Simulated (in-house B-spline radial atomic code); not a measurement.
Inner levels of hassium as electrons are removed. A shift is the extra binding of the orbital against the neutral atom ([Rn] 5f14 6d6 7s2). Computed with a radial B-spline atomic code at the basis-set limit: non-relativistic Hartree-Fock, average of the configuration, point nuclei.

For ions that NIST doesn't list, the configuration is carried over from the isoelectronic series.

This level leaves out relativity, spin-orbit splitting included, which matters for heavy ions.

```tsv
ion	configuration	shift of 1s (eV)	radius of 1s (bohr)	Σ<r²> (bohr²)	change of density at nucleus (bohr⁻³)
Hs97+	[Ne] 3s1	10508.6	0.013976	0.044851	-13558.1
Hs98+	[He] 2s2 2p6	10774.5	0.013975	0.024987	-26406.1
Hs99+	[He] 2s2 2p5	11426.9	0.01397	0.022029	-25467.4
Hs100+	[He] 2s2 2p4	?	?	?	?
Hs101+	[He] 2s2 2p3	?	?	?	?
Hs102+	[He] 2s2 2p2	13408.5	0.013953	0.013434	-22604.8
Hs103+	[He] 2s2 2p1	14077.1	0.013947	0.010659	-21635
Hs104+	[He] 2s2	14749.9	0.013941	0.0079271	-20657.5
Hs105+	[He] 2s1	15325.2	0.01394	0.0042032	-68536.6
Hs106+	1s2	?	?	?	?
Hs107+	1s1	17735.4	0.013889	0.0002572	-513005
```

Fill in the row of Hs100+.

shift of 1s (eV): 12083.3; radius of 1s (bohr): 0.013964; Σ<r²> (bohr²): 0.019118; change of density at nucleus (bohr⁻³): -24521.

Fill in the row of Hs101+.

shift of 1s (eV): 12743.9; radius of 1s (bohr): 0.013958; Σ<r²> (bohr²): 0.016253; change of density at nucleus (bohr⁻³): -23566.8.

Fill in the row of Hs106+.

shift of 1s (eV): 15903.1; radius of 1s (bohr): 0.013937; Σ<r²> (bohr²): 0.00051822; change of density at nucleus (bohr⁻³): -116972.

Time and hardware: 12 timed runs behind this took 0.02 to 0.13 s of wall time each (median 0.03 s), on one thread (processor not recorded).
